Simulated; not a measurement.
The aim was a calculation of CH7Si2, doublet, geometry from GFN2-xTB with MP2/3-21G run with an electronic-structure code.

Here is a job for the program.
Input:
```yaml
crystal:
  periodic: [false, false, false]
  atoms:
    - {symbol: Si, position_ang: [1.65763983, 0.18314501, 0.25440143]}
    - {symbol: C, position_ang: [0.06382217, -0.17599833, -0.63345436]}
    - {symbol: Si, position_ang: [-1.68326469, -0.11248097, -0.00006696]}
    - {symbol: H, position_ang: [2.54936727, -0.98178806, 0.16588454]}
    - {symbol: H, position_ang: [2.33758802, 1.32021749, -0.38281448]}
    - {symbol: H, position_ang: [1.39028229, 0.49486312, 1.65803440]}
    - {symbol: H, position_ang: [0.16857909, -0.46487978, -1.67319845]}
    - {symbol: H, position_ang: [-2.29097586, -1.44875685, -0.07982525]}
    - {symbol: H, position_ang: [-2.48195771, 0.79589703, -0.83494478]}
    - {symbol: H, position_ang: [-1.69706811, 0.35114051, 1.38690757]}
basis:
  gaussian:
    orbitals: 3-21G.json
total_charge: 1
magnetization: {spin_polarized: true, initial_magnetization: 1}
correlation: {method: mp2}
```
The basis file holds 3-21G in the JSON format of the Basis Set Exchange.

What the program printed (banner, timings and long lists left out):

```
Error: a molecule whose nuclei and cores have a total charge of 41 cannot have a net charge of 1 together with 1 unpaired electrons
```

Question: Find the mistake and give the fix.

Answer: The charge was typed as 1. The program stops before any SCF cycle: `Error: a molecule whose nuclei and cores have a total charge of 41 cannot have a net charge of 1 together with 1 unpaired electrons`. Mend: total_charge 0.
```diff
     orbitals: 3-21G.json
-total_charge: 1
 magnetization: {spin_polarized: true, initial_magnetization: 1}
```
The mended run converges to -616.63232 Eh.
